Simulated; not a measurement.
Values are calculated unless marked as measured or tabulated.
Species: Fm28+. Configuration: [Xe] 4f14 5d4. Code: a radial shooting solver on a logarithmic mesh with Libxc functionals. Model: scalar-relativistic Kohn-Sham, PBE, spin-polarised, spherical densities, finite nucleus; open shells are filled with parallel spins first (spin-orbit coupling, left out, can overturn this in heavy ions); Fermi nuclear charge, rms radius 5.89 fm (estimated from 0.836 A^(1/3) + 0.57 fm).

Radial electron density D(r) = 4 pi r^2 rho(r):

```
   r/bohr * D(r) (the largest magnitude, 199, reaches the edge; | marks zero)
  0.00144 |             *
 0.001875 |                  *
 0.002442 |                       *
 0.003179 |                             *
  0.00414 |                                  *
  0.00539 |                                      *
 0.007019 |                                        *
  0.00914 |                                       *
   0.0119 |                                    *
   0.0155 |                                   *
  0.02018 |                                      *
  0.02628 |                                               *
  0.03421 |                                                      *
  0.04455 |                                                    *
  0.05801 |                                            *
  0.07554 |                                             *
  0.09836 |                                                    *
   0.1281 |                                                *
   0.1668 |                                   *
   0.2172 |                                    *
   0.2828 |                                     *
   0.3682 |                       *
   0.4794 |            *
   0.6243 |        *
   0.8129 |   *
    1.059 |*
    1.378 *
    1.795 *
```

D(r) has 4 maxima, at r = 0.00719, 0.0374, 0.106, 0.257 bohr, and minima at 0.0150, 0.0659, 0.185 bohr, inside which lie 1.81, 10.68, 30.20 electrons.

Run time: the calculation behind this took 0.3 s of wall time on one thread (processor not recorded).
